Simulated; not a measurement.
Reactions of ClH7N2Si2 (`N[Si](N)([SiH3])Cl`).

Calculated with an electronic-structure code (gas phase, PBE0-D4/def2-TZVP geometries, no zero-point term in ΔE). CCSD(T)/CBS is the MP2 limit (def2-TZVPP, def2-QZVPP) plus CCSD(T) − MP2 in def2-TZVPP, frozen cores. This one scheme is used for every species. DFT in def2-TZVPP. For Mg outer-core shells are correlated without core-valence functions, which leaves a few kJ/mol of doubt a bond. One conformer a species, not always the lowest.

```tsv
reaction	B2PLYP (kcal/mol)	CCSD/CBS(def2) (kcal/mol)	PBE-D4 (kcal/mol)	ωB97M-V (kcal/mol)	CCSD(T)/CBS(def2) (kcal/mol)
`N[Si](N)([SiH3])Cl` + `B[SiH2]C` → `C[SiH2]B[SiH3]` + `N[SiH](N)Cl`	0.3	0.1	1.0	0.1	0.3
`N[Si](N)([SiH3])Cl` + `NBF` → `FBN[SiH3]` + `N[SiH](N)Cl`	-12.3	-12.4	-5.7	-12.1	-11.6
`N[Si](N)([SiH3])Cl` + `C[O][Mg][SH]` → `CO[Si](N)([SiH3])Cl` + `[NH2][Mg][SH]`	3.6	4.1	3.7	3.0	3.8
`N[Si](N)([SiH3])Cl` + H–F → `N[Si](F)([SiH3])Cl` + NH₃	-20.2	-18.8	-17.9	-19.3	-18.3
`N[Si](N)([SiH3])Cl` + `FCS` → `FCS[SiH3]` + `N[SiH](N)Cl`	-14.5	-14.4	-10.7	-14.6	-14.1
`N[Si](N)([SiH3])Cl` + `N#[C][Al]([Cl])[Cl]` → `N#C[Si](N)(N)Cl` + `[SiH3][Al]([Cl])[Cl]`	-2.1	-1.8	-2.5	-2.1	-1.6
`N[Si](N)([SiH3])Cl` + `C=CNC` → `C=CN(C)[SiH3]` + `N[SiH](N)Cl`	-14.8	-15.2	-8.9	-15.0	-15.0
`N[Si](N)([SiH3])Cl` → `N[SiH2][SiH](N)Cl`	5.9	6.2	6.2	6.2	6.3
`N[Si](N)([SiH3])Cl` + `[OH][Al]([Cl])[Cl]` → `[SiH3][O][Al]([Cl])[Cl]` + `N[SiH](N)Cl`	-28.7	-28.5	-19.7	-27.5	-27.2
`N[Si](N)([SiH3])Cl` + `C=CCCl` → `N[SiH](N)Cl` + `[SiH3]/C=C\CCl`	-0.8	-0.5	2.7	-1.0	-0.3
```

Largest T1 diagnostic: 0.013, for `C[SiH2]B[SiH3]`.

Wall times of runs on species here (2 to 14 atoms): PBE0-D4/def2-TZVPP single point (24 runs), 0.15 to 7 s each on 2 to 4 threads, plus one NVIDIA H100 GPU for one of the runs; PBE0-D4/def2-TZVP vibrational analysis (22 runs), 1.2 s to 3.8 min each on 2 to 4 threads, plus one NVIDIA H100 GPU for one of the runs. They ran on various AMD EPYC, Arm Neoverse and Intel Xeon processors (where recorded). Some hosts and some GPUs were shared with other jobs. The program was a development build.
